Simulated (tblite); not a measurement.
A geometry optimisation, step by step.

C₃H₁₄B₃N₃Si.
Numbering: `[CH3:1][CH2:2][N:3]1[BH:4][NH:5][B:6]([CH3:7])[NH:8][BH:9][SiH2:10]1` (hydrogens: H11, H12, H13 on C1; H14, H15 on C2; H16 on B4; H17 on N5; H18, H19, H20 on C7; H21 on N8; H22 on B9; H23, H24 on Si10)

Computed with GFN2-xTB (tblite), gas phase: L-BFGS steps from a force-field or distance-geometry start until the largest atomic force falls under 0.01 eV/Å. 6 of its 77 geometries are shown.

Step 0: E = -755.5430 eV, largest atomic force 2.460 eV/Å
```
atom  x, y, z in Å  |  force x, y, z in eV/Å
C1     -3.156   -0.472   -0.184   -2.199  -1.004  -0.458
C2     -2.486    0.851   -0.386   -0.428   1.020   0.164
N3     -1.063    0.857   -0.138    1.147  -0.958   0.124
B4     -0.261   -0.059   -1.027    0.174   0.174   0.675
N5      1.117    0.063   -1.588   -0.433   2.149   0.797
B6      2.205    0.324   -0.595   -0.742  -0.519   1.346
C7      3.315   -0.825   -0.576    0.467   0.391  -0.887
N8      2.207    1.068    0.758   -0.677  -1.319   0.275
B9      1.258    0.263    1.639    0.508   0.267  -2.126
Si10   -0.707    0.399    1.554    1.428   1.184  -0.758
H11    -3.077   -0.875    0.846    0.014   0.313  -0.863
H12    -2.844   -1.230   -0.935   -0.066   0.492   0.701
H13    -4.255   -0.287   -0.388    0.933  -0.379   0.306
H14    -2.699    1.188   -1.430    0.224  -0.006   0.636
H15    -2.961    1.584    0.341    0.514  -0.526  -0.816
H16    -0.714   -1.155   -1.076    0.072   0.133  -0.649
H17     1.186    0.665   -2.443   -0.076  -0.998   1.133
H18     3.144   -1.471   -1.470    0.549   0.234   0.896
H19     3.228   -1.411    0.374    0.268   0.499  -1.051
H20     4.301   -0.320   -0.644   -0.263  -0.871   0.133
H21     3.165    1.099    1.192   -1.103  -0.371  -0.816
H22     1.622   -0.848    1.827    0.431   0.276   0.950
H23    -1.336   -0.854    1.938   -0.207  -0.332   0.317
H24    -1.199    1.468    2.418   -0.535   0.151  -0.026
```

Step 15: E = -758.7016 eV, largest atomic force 0.814 eV/Å
```
atom  x, y, z in Å  |  force x, y, z in eV/Å
C1     -3.391   -0.474   -0.238    0.178  -0.385   0.122
C2     -2.523    0.780   -0.344   -0.599   0.057  -0.198
N3     -1.102    0.571   -0.049   -0.357  -0.079  -0.235
B4     -0.320    0.095   -1.141   -0.202  -0.286  -0.001
N5      1.082    0.280   -1.370   -0.165  -0.552   0.357
B6      2.186    0.273   -0.497   -0.033   0.648   0.490
C7      3.409   -0.650   -0.837    0.374  -0.498   0.155
N8      2.257    0.742    0.892   -0.061  -0.487   0.127
B9      1.342    0.227    1.845   -0.106   0.017  -0.048
Si10   -0.632    0.414    1.639    0.614   0.229  -0.270
H11    -3.257   -0.860    0.765   -0.171  -0.172   0.136
H12    -2.983   -1.204   -0.929   -0.154  -0.179  -0.082
H13    -4.474   -0.358   -0.430    0.746   0.325   0.010
H14    -2.649    1.197   -1.337    0.318  -0.066  -0.540
H15    -2.981    1.541    0.282    0.370   0.157   0.680
H16    -0.748   -0.661   -1.961   -0.572   0.521   0.031
H17     1.292   -0.214   -2.228    0.274   0.306  -0.003
H18     3.312   -1.304   -1.683   -0.124   0.026  -0.733
H19     3.370   -1.329    0.002    0.226  -0.481   0.439
H20     4.415   -0.271   -0.834    0.275   0.457  -0.092
H21     3.230    0.760    1.218   -0.456  -0.066  -0.218
H22     1.837   -0.402    2.758   -0.347   0.664  -0.183
H23    -1.354   -0.724    2.257   -0.136  -0.122  -0.003
H24    -1.329    1.590    2.228    0.110  -0.035   0.061
```

Step 30: E = -759.8832 eV, largest atomic force 0.369 eV/Å
```
atom  x, y, z in Å  |  force x, y, z in eV/Å
C1     -3.434   -0.528   -0.222   -0.076  -0.068   0.002
C2     -2.532    0.695   -0.303   -0.109   0.102   0.015
N3     -1.135    0.384   -0.071    0.086   0.152  -0.028
B4     -0.341    0.140   -1.196   -0.116  -0.052  -0.061
N5      1.062   -0.165   -1.206   -0.102  -0.034  -0.205
B6      2.195   -0.122   -0.373   -0.261   0.179   0.190
C7      3.558   -0.689   -0.953    0.125  -0.161  -0.052
N8      2.238    0.356    0.999   -0.133  -0.101   0.327
B9      1.258    0.393    2.000    0.023  -0.054  -0.276
Si10   -0.642    0.396    1.610   -0.019  -0.109   0.225
H11    -3.401   -0.950    0.780   -0.047   0.000  -0.075
H12    -3.094   -1.284   -0.931   -0.036   0.061   0.056
H13    -4.462   -0.250   -0.466    0.152  -0.069   0.076
H14    -2.639    1.146   -1.290   -0.013   0.041  -0.103
H15    -2.843    1.436    0.436   -0.121  -0.013   0.038
H16    -0.878    0.152   -2.259    0.136   0.000   0.138
H17     1.285   -0.476   -2.145    0.183   0.014   0.198
H18     3.461   -1.031   -1.981    0.105   0.041  -0.020
H19     3.867   -1.552   -0.362    0.077   0.010  -0.009
H20     4.372    0.028   -0.908    0.060   0.037  -0.026
H21     3.183    0.493    1.337    0.062  -0.158  -0.120
H22     1.595    0.472    3.138    0.098   0.111  -0.271
H23    -1.446   -0.692    2.256    0.035   0.158  -0.029
H24    -1.239    1.670    2.119   -0.109  -0.086   0.009
```

Step 46: E = -759.9737 eV, largest atomic force 0.110 eV/Å
```
atom  x, y, z in Å  |  force x, y, z in eV/Å
C1     -3.425   -0.529   -0.226   -0.026  -0.068   0.012
C2     -2.551    0.718   -0.305   -0.084   0.021   0.022
N3     -1.143    0.440   -0.061   -0.034   0.007  -0.041
B4     -0.343    0.150   -1.176   -0.012   0.024   0.004
N5      1.049   -0.218   -1.187    0.039  -0.003  -0.103
B6      2.192   -0.215   -0.366   -0.071   0.002   0.051
C7      3.594   -0.686   -0.973    0.029  -0.022  -0.048
N8      2.235    0.190    1.019   -0.028  -0.003   0.047
B9      1.246    0.452    1.965   -0.005   0.005  -0.031
Si10   -0.667    0.431    1.632   -0.023  -0.014  -0.014
H11    -3.382   -0.958    0.770    0.026  -0.012   0.024
H12    -3.082   -1.274   -0.939    0.015   0.006  -0.024
H13    -4.462   -0.279   -0.450    0.065   0.015  -0.006
H14    -2.679    1.169   -1.293    0.092   0.007  -0.005
H15    -2.900    1.435    0.441   -0.018   0.058   0.020
H16    -0.847    0.213   -2.245   -0.009  -0.044   0.047
H17     1.289   -0.506   -2.127    0.033   0.010   0.041
H18     3.543   -0.977   -2.019   -0.004   0.013  -0.033
H19     3.979   -1.546   -0.425    0.012  -0.008   0.022
H20     4.353    0.092   -0.891   -0.037  -0.002   0.000
H21     3.187    0.234    1.363   -0.017  -0.024  -0.017
H22     1.626    0.715    3.051   -0.001   0.006   0.049
H23    -1.455   -0.659    2.278    0.067  -0.038  -0.013
H24    -1.369    1.628    2.172   -0.010   0.065  -0.003
```

Step 61: E = -759.9847 eV, largest atomic force 0.025 eV/Å
```
atom  x, y, z in Å  |  force x, y, z in eV/Å
C1     -3.403   -0.529   -0.230   -0.004   0.000   0.001
C2     -2.553    0.735   -0.308    0.002   0.006   0.001
N3     -1.144    0.471   -0.059    0.009  -0.011  -0.008
B4     -0.354    0.143   -1.172    0.000   0.005  -0.014
N5      1.043   -0.204   -1.194   -0.014  -0.003   0.004
B6      2.175   -0.229   -0.358   -0.002  -0.001  -0.004
C7      3.580   -0.688   -0.974    0.009  -0.011  -0.003
N8      2.220    0.152    1.034   -0.006   0.002   0.008
B9      1.243    0.474    1.971    0.021   0.012  -0.005
Si10   -0.668    0.463    1.632    0.010  -0.006   0.004
H11    -3.340   -0.963    0.764    0.010  -0.003  -0.002
H12    -3.048   -1.260   -0.953   -0.003   0.004   0.002
H13    -4.442   -0.292   -0.445   -0.002  -0.014  -0.005
H14    -2.667    1.177   -1.302    0.001   0.008  -0.001
H15    -2.916    1.456    0.428    0.001   0.002   0.007
H16    -0.879    0.148   -2.232    0.010  -0.008   0.013
H17     1.292   -0.480   -2.134    0.003   0.005   0.021
H18     3.530   -0.972   -2.023   -0.006   0.009  -0.001
H19     3.985   -1.541   -0.430   -0.004   0.004   0.000
H20     4.321    0.107   -0.889   -0.001  -0.003  -0.015
H21     3.172    0.155    1.379   -0.005  -0.005   0.001
H22     1.630    0.741    3.055   -0.015  -0.002   0.004
H23    -1.385   -0.680    2.273   -0.013   0.008  -0.008
H24    -1.405    1.637    2.176   -0.001   0.001   0.001
```

Step 76: E = -759.9853 eV, largest atomic force 0.009 eV/Å
```
atom  x, y, z in Å  |  force x, y, z in eV/Å
C1     -3.397   -0.530   -0.232   -0.001  -0.001  -0.004
C2     -2.553    0.738   -0.308    0.002  -0.003   0.004
N3     -1.144    0.474   -0.060    0.004   0.007   0.000
B4     -0.354    0.141   -1.171    0.000  -0.003   0.000
N5      1.043   -0.204   -1.188   -0.004   0.001   0.004
B6      2.176   -0.229   -0.353    0.003  -0.001  -0.004
C7      3.577   -0.687   -0.978    0.001  -0.003   0.001
N8      2.222    0.149    1.040   -0.002  -0.004   0.000
B9      1.242    0.476    1.974   -0.004   0.006  -0.001
Si10   -0.668    0.467    1.631   -0.005   0.006  -0.001
H11    -3.328   -0.967    0.760    0.003  -0.001  -0.007
H12    -3.040   -1.256   -0.959    0.000  -0.003  -0.003
H13    -4.439   -0.301   -0.444   -0.002  -0.001  -0.002
H14    -2.668    1.186   -1.299    0.000  -0.005   0.008
H15    -2.916    1.454    0.433   -0.001   0.003  -0.002
H16    -0.877    0.135   -2.231   -0.001   0.003   0.003
H17     1.296   -0.480   -2.127   -0.002  -0.001  -0.003
H18     3.515   -0.972   -2.027    0.000   0.001   0.001
H19     3.987   -1.540   -0.438    0.001  -0.001   0.003
H20     4.319    0.107   -0.905   -0.003   0.003  -0.003
H21     3.172    0.146    1.388    0.002   0.001  -0.002
H22     1.622    0.744    3.060    0.005  -0.005   0.004
H23    -1.393   -0.674    2.265   -0.003   0.004   0.007
H24    -1.403    1.643    2.175    0.006  -0.005  -0.003
```

**Question.** Summarise the path.

**Answer.** The energy falls by 428.62 kJ/mol from step 0 to step 76; nine tenths of that is first reached at step 22. It falls at every step. The largest force goes from 2.460 to 0.009 eV/Å. Among the bonds N8–B9 changes most, from 1.524 to 1.392 Å; the atoms move by 0.774 Å rms after alignment.

**Question.** Follow the three bonds and two angles with the largest change from start to end.

**Answer.** 
```csv
step,E above end (kJ/mol),largest force (eV/Å),N8–B9 (Å),N3–B4 (Å),B6–N8 (Å),B6–N8–B9 (°),B4–N5–B6 (°)
0,428.62,2.460,1.524,1.508,1.544,104.6,115.9
3,314.68,1.132,1.406,1.444,1.462,101.8,118.2
7,252.52,0.950,1.437,1.426,1.466,99.4,122.8
10,206.81,1.607,1.414,1.430,1.460,112.1,126.8
13,157.14,0.887,1.412,1.426,1.451,118.0,129.0
17,87.35,1.681,1.409,1.426,1.465,121.8,135.1
20,51.76,0.799,1.395,1.412,1.434,126.3,139.6
23,33.20,0.515,1.395,1.403,1.443,127.5,141.6
26,19.55,0.655,1.386,1.396,1.449,128.1,141.1
30,9.86,0.369,1.401,1.399,1.453,131.5,140.9
33,6.35,0.259,1.391,1.398,1.448,131.6,140.3
36,4.02,0.133,1.392,1.403,1.445,132.3,140.6
40,2.48,0.108,1.393,1.404,1.445,132.4,141.3
43,1.75,0.105,1.390,1.403,1.443,132.5,140.9
46,1.12,0.110,1.393,1.403,1.444,133.1,141.2
50,0.52,0.073,1.392,1.403,1.444,133.4,140.6
53,0.26,0.050,1.393,1.404,1.444,133.5,140.5
56,0.16,0.040,1.392,1.404,1.444,133.6,140.9
59,0.09,0.033,1.392,1.404,1.444,133.5,140.8
63,0.05,0.020,1.392,1.404,1.444,133.5,140.9
66,0.03,0.016,1.392,1.403,1.444,133.5,141.0
69,0.02,0.015,1.392,1.403,1.444,133.4,141.1
73,0.01,0.010,1.392,1.403,1.444,133.3,141.1
76,0.00,0.009,1.392,1.403,1.444,133.3,141.1
```

What follows is the cost of the whole relaxation. On one thread, Arm Neoverse V1 (aarch64) (shared host), this took 0.82 s.
